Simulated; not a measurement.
Values are calculated unless marked as measured or tabulated.
The astatine ion At5+, configuration [Hg]. Code: a radial shooting solver on a logarithmic mesh with Libxc functionals. Model: Dirac Kohn-Sham, BLYP, spin-unpolarised, spherical densities, point nucleus.

X-ray form factor f0, the Fourier transform of the density (f0(0) = 80):

sin(theta)/lambda (1/angstrom)  f0 (electrons)
0.05                                    79.374
0.1                                     77.581
0.15                                    74.856
0.2                                     71.508
0.25                                    67.842
0.3                                     64.110
0.4                                     57.064
0.5                                     50.988
0.6                                     45.901
0.8                                     37.968
1                                       31.879
1.25                                    25.831
1.5                                     21.273
2                                       15.941

The calculation behind this took 0.22 s (wall time) on one thread (processor not recorded).
